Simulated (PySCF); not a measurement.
**Continuum solvent and chemical shifts**

Atom-mapped SMILES (the numbers label the heavy atoms): `[CH3:1][c:2]1[cH:3][n:4][cH:5][n:6]1[SiH2:7][O:8][SiH3:9]`. Each H is labelled by its parent atom.

GIAO PBE0/pcSseg-1 in PySCF 2.14 on one PBE0-D3(BJ)/def2-SVP conformer, non-relativistic, equivalent nuclei averaged. Solvents enter as an IEF-PCM continuum (cyclohexane with ε = 2.0) around the gas-phase geometry. Shifts are referred to TMS computed in the same medium.

Gas phase, δ in ppm: C5 141.0, C3 136.6, C2 131.4, C1 10.8, Si9 -36.0, Si7 -36.7, H(C5) 7.28, H(C3) 7.02, H(Si7) 5.50, H(Si9) 5.25, H(C1) 2.25. Dipole moment 3.59 D.

(1) How does each δ change in the continuum?

(2) Which of the listed nuclei move most (in ppm), and what does the model miss? (N and O are left out, as their reference compounds move with the solvent too.)

Results:

(1) 
| atoms | environment | Δδ, cyclohexane |
| --- | --- | --- |
| C5 | aromatic CH between two ring heteroatoms | +1.3 |
| C3 | aromatic CH next to a ring nitrogen | -0.8 |
| C2 | substituted aromatic carbon next to a ring nitrogen | +2.2 |
| C1 | methyl carbon on an aromatic ring | +0.1 |
| Si9 | silicon bonded to O, 3 H | +0.3 |
| Si7 | silicon bonded to N, O, 2 H | +0.2 |
| H(C5) | hydrogen on an aromatic CH between two ring heteroatoms | +0.08 |
| H(C3) | hydrogen on an aromatic CH next to a ring nitrogen | -0.01 |
| H(Si7) | hydrogen on a silicon bonded to N, O | +0.01 |
| H(Si9) | hydrogen on a silicon bonded to O | -0.02 |
| H(C1) | hydrogen on a methyl carbon on an aromatic ring | +0.06 |

Changes are relative to the gas phase. The dipole moment becomes 4.06 D in cyclohexane.

(2) C2 (substituted aromatic carbon next to a ring nitrogen, +2.2 ppm) in cyclohexane. A continuum only polarises the solute; specific hydrogen bonds, the anisotropy of aromatic solvents and changes of geometry or conformer are outside it.

Run times: of two timed runs behind this (PBE0/pcSseg-1 NMR shielding; inputs of 19 atoms), the shorter took 42 s of wall time and the longer 55 s, on one thread of Arm Neoverse V1. The hosts were shared, so the times are rough.
